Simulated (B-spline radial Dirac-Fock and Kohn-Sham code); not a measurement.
# What relativity does to the binding energies of No⁸⁷⁺

System: No⁸⁷⁺, [Ne] 3s2 3p3.

Both columns are ΔSCF binding energies of the configuration average from a radial B-spline solver: non-relativistic Hartree-Fock with a point nucleus, and Dirac-Fock with a finite nucleus and the Coulomb interaction alone, averaged over the two j levels with weights 2j+1.

```tsv
shell	Hartree-Fock (eV)	Dirac-Fock (eV)	shift (eV)	shift (%)
1s	133661.0	159248.4	+25587.40	+19.14
2s	30402.4	37962.2	+7559.85	+24.87
3s	12752.0	15118.3	+2366.30	+18.56
3p	12541.7	13608.1	+1066.37	+8.50
```

Relativity binds 1s, 2s, 3s, 3p more strongly, among those listed most of all 2s in relative terms.

Values without a named source are computed, but for edge energies of neutral atoms, which are taken from tables.
